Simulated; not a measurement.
Reactions of `C[B](C)[GeH3]`.

Program: an electronic-structure code. Geometries: PBE0-D4/def2-TZVP. ΔE: electronic, gas phase. CBS: MP2 limit from def2 TZ/QZ plus the TZ coupled-cluster correction, frozen cores. This one scheme is used for every species. Open shells (•) are unrestricted, without spin–orbit coupling. For Ge outer-core shells are correlated without core-valence functions, which leaves a few kJ/mol of doubt a bond. Scalar relativity is left out up to krypton. Each species was taken in one conformer, which may not be the lowest.

Problem. Order these by ΔE at CCSD(T)/CBS, lowest first. (Estimate.)
A. `C[B](C)[GeH3]` + `[AlH3]` → `C[B]([AlH2])[GeH3]` + CH₄
B. `C[B](C)[GeH3]` + NH₃ → `CB(C)N` + GeH₄
C. `C[B](C)[GeH3]` + `C#[C][AlH][F]` → `[F][AlH][GeH3]` + `C#CB(C)C`
D. `C[B](C)[GeH3]` + `[OH][GeH3]` → `[GeH3][O][GeH3]` + `CBC`
E. `C[B](C)[GeH3]` + CH₃SH → `CSB(C)C` + GeH₄
F. `C[B](C)[GeH3]` + NH₃ → `[NH2][GeH3]` + `CBC`
G. `C[B](C)[GeH3]` → `CBC` + `[GeH2]`
H. `C[B](C)[GeH3]` → `C[B]C`• + `[GeH3]`•

Solution. B (-137.0 kJ/mol), E (-103.6 kJ/mol), D (-34.6 kJ/mol), C (-25.1 kJ/mol), F (+1.9 kJ/mol), A (+25.0 kJ/mol), G (+166.1 kJ/mol), H (+358.6 kJ/mol).

Largest T1 diagnostic: 0.013, for `C#[C][AlH][F]`.

Wall-clock times of runs on species here (3 to 14 atoms): PBE0-D4/def2-TZVP relaxation (19 runs), 0.85 to 84 s each; PBE0-D4/def2-TZVP vibrational analysis (18 runs), 1.7 s to 5.2 min each. They ran on 2 to 4 threads of various AMD EPYC, Arm Neoverse and Intel Xeon processors (where recorded). Some hosts were shared, and the program was a development build.
